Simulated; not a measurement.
One composition, many first guesses: [ZrH3]+. Multiplicity 1 throughout.

Level of theory: CCSD(T)/def2-TZVP with def2 ECPs, restricted, no frozen orbitals as run.

```tsv
	start	first stationary point	final structure	point group	ΔE (kcal/mol)
A	pyramidal, angles summing to 284°	minimum	same bonds, pyramidal, angles summing to 306°	C3v	0.0
B	trigonal planar	first-order saddle (D3h; trigonal planar; against the end: sorted bond angles differing by up to 18°)	same bonds, pyramidal, angles summing to 306°	C3v	0.0
C	T-shaped	first-order saddle (D3h; trigonal planar; against the end: sorted bond angles differing by up to 18°)	same bonds, pyramidal, angles summing to 306°	C3v	0.0
```

A symmetric start tends to keep its symmetry and may stop on a saddle point; such points were followed down their imaginary modes. ΔE is the electronic energy of the final structure above the lowest one found. Bonds are judged by distance (1.2 times the sum of covalent radii, 1.32 for bridging hydrogen, 1.5 where pieces are held stiffly; atoms across a flat four-ring of two O, N, S or halogen bridges, and doubly bridged s-block atoms, are not joined). A few starts can't show that the lowest structure is among them.
Frozen orbitals beyond the core potentials: 0.
